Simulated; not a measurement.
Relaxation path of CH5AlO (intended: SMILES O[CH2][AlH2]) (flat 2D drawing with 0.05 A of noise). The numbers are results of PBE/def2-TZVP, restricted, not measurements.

SMILES: O[CH2][AlH2]
```xyz
8

O      1.8653    -0.6143    -0.0635
C      0.2908    -0.2279     0.0138
Al    -1.2300     0.2983     0.0757
H      2.6970    -0.0321     0.0710
H     -0.0683    -1.3602     0.0014
H      0.6303     0.8575    -0.0164
H     -1.7250     1.8411    -0.0298
H     -2.4600    -0.7625    -0.0522
```
Charge 0, spin multiplicity 1.

Energy above the end point at the optimiser's evaluations (trial steps that it rejected included):

```
evaluation | kcal/mol
        1 | ############################## 131.18
        2 | ##################### 92.86
        3 | ############# 56.51
        4 | ########## 41.73
        5 | ####### 31.56
        6 | ##### 24.00
        7 | #### 18.58
        8 | ### 14.23
        9 | ### 11.42
       10 | ## 9.63
       11 | ## 7.71
       12 | # 6.51
       13 | # 5.83
       14 | # 4.84
       15 | # 2.59
       16 |  1.65
       17 |  0.48
       18 |  0.32
       19 |  0.07
       20 |  0.01
       21 |  0.02
       22 |  0.00
       23 |  0.00
       24 |  0.00
```

Distances along the way (Å):

```
evaluation  O1–Al3
----------  ------
1             3.23
5             3.37
10            3.06
14            2.42
19            2.01
24            2.00
```

Outcome: it rearranges (formed O1–Al3); minimum (C1). The intended structure (SMILES O[CH2][AlH2]) lies 5.93 kcal/mol higher at this level.
